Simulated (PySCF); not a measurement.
C₂H₂O₄, charge -1, multiplicity 2. Atoms are numbered in the order given.

```xyz
8

O     -0.9933    -1.5156     0.0000
C      0.1520    -0.6989     0.0000
O      1.2776    -1.2571     0.0000
C     -0.1520     0.6989     0.0000
O      0.9933     1.5156     0.0000
O     -1.2776     1.2571     0.0000
H     -0.6005    -2.4020     0.0000
H      0.6005     2.4020     0.0000
```
Charge -1, spin multiplicity 2.

Geometry: TPSSh-D3(BJ)/def2-SVPD. The spin state was assumed, not searched. Other conformers were not sampled.

Level of theory: PySCF with M06-2X/def2-SVPD.

The molecule is in vacuum.

Computed frontier levels, dipole moment and polarisability:
α spin, highest occupied and lowest empty level: -0.30 and 4.76 eV
β spin, highest occupied and lowest empty level: -3.71 and 4.73 eV
dipole moment about the centre of nuclear charge: 0.000 e·Å
mean static polarisability: 52.0 bohr³ (7.70 Å³)
polarisability, principal values: 33.4, 51.9, 70.6 bohr³
⟨S²⟩: 0.758 (pure state 0.75)
